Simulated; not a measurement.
The numbers below are computed, except where a source is named.
Isoelectronic series with 16 electrons, each ion in its NIST ground configuration. Code: a radial shooting solver on a logarithmic mesh with Libxc functionals. Model: scalar-relativistic Kohn-Sham, r2SCAN, spin-polarised, spherical densities, finite nucleus; open shells are filled with parallel spins first (spin-orbit coupling, left out, can overturn this in heavy ions); meta-GGA in the generalised Kohn-Sham scheme; Fermi nuclear charge, rms radius of each element as measured or else 0.836 A^(1/3) + 0.57 fm. Total energies (hartree) and mean radii <r> (bohr):

ion,configuration,E (hartree),3p down,3p up,3s down,3s up
S,[Ne] 3s2 3p4,-399.21809,2.120,2.028,1.722,1.698
Cr8+,[Ne] 3s2 3p4,-1028.46737,0.8344,0.8286,0.8199,0.8146
Ge16+,[Ne] 3s2 3p4,-1967.42882,0.5363,0.5341,0.5431,0.5408
Zr24+,[Ne] 3s2 3p4,-3224.81244,0.3956,0.3944,0.4052,0.4039
Ba40+,[Ne] 3s2 3p4,-6749.3889,0.2581,0.2576,0.2654,0.2648
Gd48+,[Ne] 3s2 3p4,-9055.3492,0.2190,0.2187,0.2245,0.2241
Hf56+,[Ne] 3s2 3p4,-11759.7243,0.1897,0.1895,0.1933,0.1930
Hg64+,[Ne] 3s2 3p4,-14900.0495,0.1668,0.1666,0.1684,0.1682
Ra72+,[Ne] 3s2 3p4,-18525.7458,0.1483,0.1482,0.1480,0.1479
Cm80+,[Ne] 3s2 3p4,-22705.0534,0.1331,0.1330,0.1307,0.1306
Rf88+,[Ne] 3s2 3p4,-27531.7167,0.1202,0.1202,0.1158,0.1157

Estimate the row of Cd32+ ([Ne] 3s2 3p4).

Answer. E (hartree) -4813.19384; 3p down 0.3128; 3p up 0.3121; 3s down 0.3217; 3s up 0.3209.

Run times: 12 timed runs behind this took 0.08 to 3 s of wall time each (median 0.1 s), on one thread of Arm Neoverse V2. The hosts were shared, so the times are rough.
